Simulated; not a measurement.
Task: All-electron atom: the thorium ion Th6+ in [Kr] 4d10 4f14 5s2 5p5 5d10 6s2 6p5 (not the ground configuration). Method: scalar-relativistic Kohn-Sham, BLYP, spin-polarised, spherical densities, finite nucleus; open shells are filled with parallel spins first (spin-orbit coupling, left out, can overturn this in heavy ions); Fermi nuclear charge, rms radius 5.7848 fm; computed with a radial shooting solver on a logarithmic mesh with Libxc functionals. Some entries of the table are withheld. Estimate them.

orbital,occ.,eigenvalue (eV),<r^2> (bohr^2)
1s up,1,-109996.5,0.0002786
1s down,1,-109996.2,0.0002786
2s up,1,-20461.61,0.004174
2s down,1,-20461.45,0.004174
2p up,3,-17149.07,0.003689
2p down,3,-17148.83,0.003689
3s up,1,-5184.612,0.02673
3s down,1,-5184.425,0.02673
3p up,3,-4259.141,0.02842
3p down,3,-4258.933,0.02842
3d up,5,-3425.799,0.02363
3d down,5,-3425.595,0.02363
4s up,1,-1358.760,0.1241
4s down,1,-1358.440,0.1241
4p up,3,-1055.889,0.1442
4p down,3,-1055.563,0.1441
4d up,5,-740.8762,0.1579
4d down,5,-740.5151,0.1578
4f up,7,-403.6155,0.1604
4f down,7,-403.2164,0.1602
5s up,1,-354.9329,0.5376
5s down,1,-353.6130,0.5377
5p up,3,-261.5282,0.6781
5p down,2,-260.2239,0.6789
5d up,5,(1),0.9370
5d down,5,(2),0.9387
6s up,1,-108.0380,2.353
6s down,1,-107.0665,2.354
6p up,3,-82.2207,(3)
6p down,2,-81.2263,(4)

Result: 
(1) 5d up eigenvalue (eV): -160.0858
(2) 5d down eigenvalue (eV): -158.9063
(3) 6p up <r^2> (bohr^2): 3.201
(4) 6p down <r^2> (bohr^2): 3.218

The run behind this needed 0.38 s of wall time on one thread (processor not recorded).
